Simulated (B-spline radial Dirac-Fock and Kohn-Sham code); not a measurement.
**Subshell cross sections of Bk⁶⁺, photon energy 4510 eV**

System: Bk⁶⁺ in the configuration [Rn] 5f5.

Model: a relativistic central-field model (Hartree-Slater potential of the initial state, Latter tail, multipole expansion of the photon field, Dirac-Fock thresholds). Program: a radial atomic solver. The asymmetry parameter β is from the dipole term alone. Kinetic energies are from the vacuum level. Open shells are spread statistically over j, without multiplet splitting.

```
subshell  electrons  binding (eV)  kinetic (eV)  σ (kb)     β
   3d3/2          4        4452.8         57.18     139  0.35
   3d5/2          6        4227.2         282.8       ?     ?
      4s          2        1852.4        2657.6    6.61  1.66
   4p1/2          2        1665.6        2844.4    8.28  1.60
   4p3/2          4        1351.6        3158.4    21.8  1.56
   4d3/2          4        1056.6        3453.4    24.3  1.34
   4d5/2          6         999.9        3510.1    33.0  1.37
   4f5/2          6         609.6        3900.4    13.0  1.07
   4f7/2          8         594.7        3915.3    16.0  1.04
      5s          2         500.6        4009.4    2.00  1.70
   5p1/2          2         422.8        4087.2    2.35  1.70
   5p3/2          4         344.2        4165.8    5.61  1.65
   5d3/2          4         226.7        4283.3    5.04  1.42
   5d5/2          6         214.6        4295.4    6.76  1.41
   5f5/2       2.14         90.38        4419.6   0.630  1.08
   5f7/2       2.86         88.58        4421.4   0.768  1.04
      6s          2         140.9        4369.1   0.482  1.71
   6p1/2          2         113.1        4396.9   0.511  1.72
   6p3/2          4         96.45        4413.6    1.16  1.67
```

Problem. What are σ and β for 3d5/2?

Solution. σ = 190 kb, the largest of all subshells and 40 % of the total, and β = 0.60.

Run: 6.9 s of CPU time on 1 thread of Neoverse-V1 (shared host), peak memory 0.43 GiB.

Values without a named source are computed, but for edge energies of neutral atoms, which are taken from tables.
